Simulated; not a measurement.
Correlation energies from several functionals, in hartree. Species: Ca+ [Ar] 4s1; Zn [Ar] 3d10 4s2; Ne [Ne]. Calculated with a radial shooting solver on a logarithmic mesh with Libxc functionals: non-relativistic Kohn-Sham, exchange-only PBE, spin-polarised, spherical densities, point nucleus. Every spin shell is full or empty, so the densities are truly spherical. Functionals are evaluated on that one density, not self-consistently.

functional       Ca+       Zn        Ne
PW92         -1.5353  -2.6508  -0.73923
PBE         -0.74824  -1.3988  -0.34560
PBEsol      -0.86996  -1.6055  -0.40707
LYP         -0.80392  -1.4290  -0.38267
PW91        -0.82050  -1.5190  -0.37703
AM05         -1.3968  -2.4394  -0.66418
OP (B88)    -0.77399  -1.3738  -0.37649
TPSS        -0.75097  -1.4032  -0.34903
SCAN        -0.74265  -1.4236  -0.34362
r2SCAN      -0.74995  -1.4325  -0.34578
B95         -0.88639  -1.6738  -0.38677

Cost: 3 timed runs behind this needed 0.23 to 0.42 s of wall time each, on one thread (processor not recorded).
